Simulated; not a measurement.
Born–Oppenheimer molecular dynamics of Cl2F2H5NSi (11 atoms, charge 0, multiplicity 1). It starts from a rough guess of a transition structure, not a stationary point.

Theory: UKS B3LYP/STO-3G.

* ensemble: NVE (velocity Verlet)
* time step: 0.5 fs
* steps asked: 150
* starting velocities drawn for: 100 K
* seed: 620378

Frames 2.5 fs apart, positions in Å, forces in eV/Å.

Velocities at 25.0 fs (Å/ps):

```
Si 4.06 1.19 1.64
N -5.27 -7.25 -7.77
Cl 0.17 -1.39 1.67
Cl -1.12 2.97 0.82
H 21.27 -46.35 -15.29
H 10.35 -6.79 11.53
F -0.47 5.03 0.75
H 11.42 -23.49 17.92
F -2.52 0.28 -3.08
H -15.10 -1.81 19.71
H 21.45 -9.94 -14.94
```

```xyz
11
Properties=species:S:1:pos:R:3:forces:R:3 time_fs=25.0 energy_less_start_eV=-0.377 T=422
Si -0.260 0.656 -0.654 -5.23 4.77 -2.67
N -0.214 -0.949 -0.016 -2.40 -3.53 0.10
Cl -2.393 0.321 -1.613 1.67 -0.12 0.74
Cl -1.167 2.137 0.835 0.63 -1.12 -0.89
H 0.313 1.140 -1.895 -0.26 -0.35 -0.55
H 1.526 0.288 0.899 0.31 0.41 0.21
F 1.190 1.016 0.024 3.41 0.72 1.71
H 0.672 -0.945 0.851 -0.75 -1.24 0.38
F 1.495 -0.622 1.500 1.12 0.33 0.78
H -0.040 -1.691 -0.755 -0.11 0.30 0.38
H -1.239 -1.132 0.304 1.61 -0.18 -0.19
11
Properties=species:S:1:pos:R:3:forces:R:3 time_fs=27.5 energy_less_start_eV=-0.510 T=537
Si -0.255 0.664 -0.653 -4.67 3.53 -2.83
N -0.230 -0.973 -0.034 1.27 -1.05 1.39
Cl -2.391 0.317 -1.608 1.63 0.01 0.72
Cl -1.169 2.144 0.836 0.65 -1.08 -0.91
H 0.356 1.014 -1.946 -0.47 -0.32 0.01
H 1.555 0.289 0.923 -0.39 0.55 -0.58
F 1.195 1.030 0.028 3.28 0.53 1.92
H 0.671 -1.032 0.894 -0.97 -0.06 -0.62
F 1.491 -0.621 1.494 1.24 -0.36 1.37
H -0.074 -1.704 -0.717 0.53 -1.18 -1.55
H -1.169 -1.165 0.272 -2.09 -0.57 1.08
11
Properties=species:S:1:pos:R:3:forces:R:3 time_fs=30.0 energy_less_start_eV=-0.764 T=754
Si -0.260 0.679 -0.658 -3.75 2.06 -2.56
N -0.242 -1.004 -0.047 0.39 -2.25 0.94
Cl -2.387 0.313 -1.602 1.50 0.13 0.68
Cl -1.170 2.148 0.836 0.66 -1.01 -0.92
H 0.372 0.870 -1.995 -0.52 -0.08 0.58
H 1.562 0.316 0.920 -0.67 -0.62 -0.12
F 1.209 1.045 0.039 2.33 0.71 1.14
H 0.618 -1.122 0.906 0.21 1.31 -0.56
F 1.490 -0.621 1.492 0.45 -0.52 0.73
H -0.082 -1.768 -0.751 0.17 0.38 -0.30
H -1.194 -1.228 0.293 -0.78 -0.10 0.39
11
Properties=species:S:1:pos:R:3:forces:R:3 time_fs=32.5 energy_less_start_eV=-0.846 T=826
Si -0.274 0.699 -0.668 -2.78 0.55 -1.66
N -0.253 -1.043 -0.055 -1.90 -2.59 0.94
Cl -2.380 0.310 -1.595 1.31 0.24 0.62
Cl -1.170 2.151 0.834 0.65 -0.91 -0.92
H 0.358 0.722 -2.012 -0.30 0.30 0.60
H 1.533 0.311 0.910 -0.28 -0.91 0.37
F 1.231 1.063 0.053 0.95 0.69 0.16
H 0.575 -1.141 0.885 0.82 1.29 -0.28
F 1.491 -0.623 1.493 -0.21 -0.59 0.24
H -0.081 -1.814 -0.806 -0.23 1.39 0.87
H -1.262 -1.295 0.335 1.98 0.56 -0.92
11
Properties=species:S:1:pos:R:3:forces:R:3 time_fs=35.0 energy_less_start_eV=-1.033 T=984
Si -0.293 0.720 -0.682 -1.84 -0.78 -0.29
N -0.271 -1.092 -0.059 -0.34 0.90 1.27
Cl -2.370 0.307 -1.586 1.04 0.34 0.52
Cl -1.169 2.153 0.830 0.58 -0.78 -0.88
H 0.327 0.591 -1.997 0.10 0.59 0.08
H 1.488 0.260 0.917 0.34 0.60 -0.14
F 1.256 1.082 0.068 -0.36 0.11 -0.32
H 0.576 -1.089 0.847 0.50 0.09 -0.08
F 1.492 -0.627 1.494 -0.61 -1.22 0.32
H -0.089 -1.789 -0.820 0.03 0.04 -0.12
H -1.231 -1.336 0.332 0.54 0.09 -0.37
11
Properties=species:S:1:pos:R:3:forces:R:3 time_fs=37.5 energy_less_start_eV=-0.728 T=726
Si -0.316 0.739 -0.697 -1.08 -1.77 0.86
N -0.289 -1.137 -0.058 3.10 4.09 0.55
Cl -2.359 0.305 -1.577 0.71 0.42 0.37
Cl -1.167 2.153 0.825 0.52 -0.64 -0.83
H 0.301 0.495 -1.976 0.42 0.77 -0.34
H 1.462 0.243 0.917 0.77 1.39 -0.25
F 1.280 1.102 0.082 -1.27 -0.32 -0.65
H 0.605 -1.031 0.804 -0.11 -1.11 0.18
F 1.490 -0.634 1.496 -0.71 -1.11 0.07
H -0.095 -1.760 -0.842 0.26 -0.91 -0.99
H -1.182 -1.374 0.314 -2.61 -0.82 1.03
11
Properties=species:S:1:pos:R:3:forces:R:3 time_fs=40.0 energy_less_start_eV=-0.647 T=653
Si -0.342 0.754 -0.709 -0.28 -2.55 1.34
N -0.297 -1.167 -0.055 0.50 2.58 -0.22
Cl -2.347 0.303 -1.567 0.32 0.47 0.16
Cl -1.164 2.152 0.819 0.47 -0.51 -0.79
H 0.298 0.445 -1.973 0.41 0.95 -0.19
H 1.479 0.295 0.908 0.57 -0.17 0.58
F 1.299 1.121 0.094 -1.67 -0.18 -1.03
H 0.631 -1.033 0.774 -0.05 -1.11 0.64
F 1.486 -0.645 1.498 -0.65 0.17 -0.88
H -0.091 -1.774 -0.907 -0.30 0.26 0.75
H -1.246 -1.450 0.339 0.68 0.08 -0.37
11
Properties=species:S:1:pos:R:3:forces:R:3 time_fs=42.5 energy_less_start_eV=-0.457 T=492
Si -0.368 0.764 -0.719 0.90 -3.01 1.62
N -0.302 -1.185 -0.053 -0.73 1.63 -0.19
Cl -2.334 0.302 -1.558 -0.12 0.44 -0.09
Cl -1.161 2.150 0.811 0.37 -0.37 -0.70
H 0.319 0.451 -1.980 0.12 1.03 0.17
H 1.527 0.342 0.928 -0.16 -1.04 0.41
F 1.314 1.140 0.103 -1.77 -0.29 -0.98
H 0.654 -1.097 0.779 -0.07 -0.20 0.52
F 1.480 -0.655 1.498 -0.30 0.53 -0.95
H -0.102 -1.777 -0.936 -0.39 0.51 1.16
H -1.284 -1.523 0.348 2.15 0.77 -0.96
11
Properties=species:S:1:pos:R:3:forces:R:3 time_fs=45.0 energy_less_start_eV=-0.436 T=472
Si -0.392 0.768 -0.725 2.21 -2.96 2.10
N -0.309 -1.195 -0.051 1.72 3.01 0.36
Cl -2.321 0.302 -1.548 -0.60 0.31 -0.36
Cl -1.156 2.147 0.803 0.21 -0.22 -0.57
H 0.346 0.517 -1.979 -0.18 0.88 0.25
H 1.566 0.334 0.968 -0.81 -0.43 -0.67
F 1.323 1.157 0.108 -1.81 -0.97 -0.44
H 0.671 -1.174 0.811 -0.48 0.72 -0.23
F 1.474 -0.664 1.495 0.14 -0.02 -0.24
H -0.132 -1.756 -0.906 0.23 -0.44 -0.51
H -1.214 -1.557 0.309 -0.63 0.12 0.31
11
Properties=species:S:1:pos:R:3:forces:R:3 time_fs=47.5 energy_less_start_eV=-0.341 T=392
Si -0.411 0.766 -0.727 3.10 -2.41 2.60
N -0.309 -1.192 -0.048 2.82 3.14 -0.11
Cl -2.310 0.303 -1.539 -1.06 0.13 -0.62
Cl -1.151 2.145 0.793 0.05 -0.10 -0.42
H 0.364 0.636 -1.964 -0.31 0.59 0.00
H 1.560 0.301 0.971 -0.82 0.40 -1.17
F 1.327 1.172 0.113 -1.96 -1.55 -0.14
H 0.661 -1.210 0.832 -0.45 1.08 -0.55
F 1.467 -0.673 1.491 0.19 -0.57 0.17
H -0.150 -1.756 -0.899 0.58 -0.48 -0.79
H -1.178 -1.584 0.287 -2.12 -0.22 1.03
11
Properties=species:S:1:pos:R:3:forces:R:3 time_fs=50.0 energy_less_start_eV=-0.507 T=533
Si -0.424 0.758 -0.723 3.36 -1.64 2.65
N -0.298 -1.178 -0.045 -0.83 0.44 -0.85
Cl -2.300 0.303 -1.530 -1.45 -0.05 -0.85
Cl -1.147 2.142 0.782 -0.04 -0.03 -0.28
H 0.364 0.790 -1.950 -0.37 0.31 -0.18
H 1.508 0.287 0.910 -0.20 0.26 -0.36
F 1.323 1.181 0.116 -2.11 -1.76 -0.25
H 0.628 -1.185 0.825 0.25 0.69 0.03
F 1.462 -0.684 1.487 -0.16 -0.12 -0.42
H -0.137 -1.778 -0.929 0.24 0.61 0.90
H -1.240 -1.613 0.314 1.31 1.30 -0.40
11
Properties=species:S:1:pos:R:3:forces:R:3 time_fs=52.5 energy_less_start_eV=-0.598 T=612
Si -0.430 0.747 -0.714 3.28 -0.86 2.06
N -0.290 -1.160 -0.046 -1.44 0.62 -1.08
Cl -2.292 0.304 -1.524 -1.70 -0.21 -0.99
Cl -1.142 2.139 0.771 -0.10 0.02 -0.10
H 0.341 0.962 -1.944 -0.48 0.01 0.03
H 1.445 0.287 0.831 0.68 -0.24 0.90
F 1.314 1.185 0.119 -2.13 -1.64 -0.59
H 0.609 -1.120 0.820 0.71 -0.13 0.63
F 1.455 -0.695 1.482 -0.43 0.71 -1.09
H -0.108 -1.771 -0.914 0.11 0.51 0.84
H -1.242 -1.572 0.324 1.50 1.21 -0.61
```

Of the whole run (75 fs, mean temperature of the second half 625 K): The conserved energy stayed within 0.42 meV per atom of its start (net change -0.2 meV per atom), so the integration is sound. The system heated up, since it started high on the potential surface and ran downhill. A run of 0.075 ps of so small a system gives no equilibrium averages. The orbitals stay closed-shell, which can raise the energy where a bond breaks towards radicals; this wasn't checked here. Limits of this set-up: minimal basis.

Run time: 10 min on 1 thread of Arm Neoverse V2 (shared host), peak memory 0.19 GiB.
